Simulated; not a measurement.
Reactions of silicon tetrachloride, Cl4Si.

Isolated molecules relaxed with PBE0-D4/def2-TZVP; ΔE leaves out vibrations. CCSD(T)/CBS adds triple-zeta CCSD(T) − MP2 to the extrapolated MP2 energy (def2 sets, frozen cores). This one scheme is used for every species, atoms too. Double bonds are as drawn, so ΔE can hold a change between cis and trans. Open shells (•) are unrestricted, without spin–orbit coupling. Spin–orbit coupling would lower the free atoms: a little for Cl. Bonds to Ti are less sure, by a few kJ/mol each and by 10 to 20 or more in all where they break to atoms, as the def2 sets lack core-valence functions. Scalar relativity is left out up to krypton. Each species was taken in one conformer, which may not be the lowest.

**Question.** Order these by ΔE at CCSD(T)/CBS, lowest first. (Best estimate.)
A. `Cl[Si](Cl)(Cl)Cl` → Cl₂ + `Cl[Si]Cl`
B. `Cl[Si](Cl)(Cl)Cl` + `O[SiH3]` → `[SiH3]O[Si](Cl)(Cl)Cl` + HCl
C. `Cl[Si](Cl)(Cl)Cl` + `C#[C][Ti]([F])([F])[Cl]` → `C#C[Si](Cl)(Cl)Cl` + `[F][Ti]([F])([Cl])[Cl]`
D. `Cl[Si](Cl)(Cl)Cl` + `C/C=C/C#N` → `N#C[Si](Cl)(Cl)Cl` + `C/C=C/Cl`
E. `Cl[Si](Cl)(Cl)Cl` + H₂S → `S[Si](Cl)(Cl)Cl` + HCl
F. `Cl[Si](Cl)(Cl)Cl` + `OB(O)O` → `OB(O)O[Si](Cl)(Cl)Cl` + HCl
G. `Cl[Si](Cl)(Cl)Cl` + `O[Si](F)(F)F` → `F[Si](F)(F)O[Si](Cl)(Cl)Cl` + HCl
H. `Cl[Si](Cl)(Cl)Cl` → Cl• + `Cl[Si](Cl)Cl`•

**Answer.** C (-15.7 kcal/mol), B (-9.3 kcal/mol), G (-6.7 kcal/mol), F (-4.2 kcal/mol), E (+7.7 kcal/mol), D (+30.3 kcal/mol), H (+112.1 kcal/mol), A (+120.4 kcal/mol).

Largest T1 diagnostic: 0.024, for `[F][Ti]([F])([Cl])[Cl]`.

Wall times of runs on species here (2 to 10 atoms): PBE0-D4/def2-TZVP relaxation (19 runs), 0.6 to 41 s each on 2 to 4 threads, plus one NVIDIA H100 GPU for 3 of the runs; PBE0-D4/def2-TZVP vibrational analysis (16 runs), 1.5 s to 1.9 min each on 2 to 4 threads, plus one NVIDIA H100 GPU for one of the runs. They ran on various AMD EPYC, Arm Neoverse and Intel Xeon processors (where recorded). Some hosts and some GPUs were shared, so the times are rough. The program was a development build.
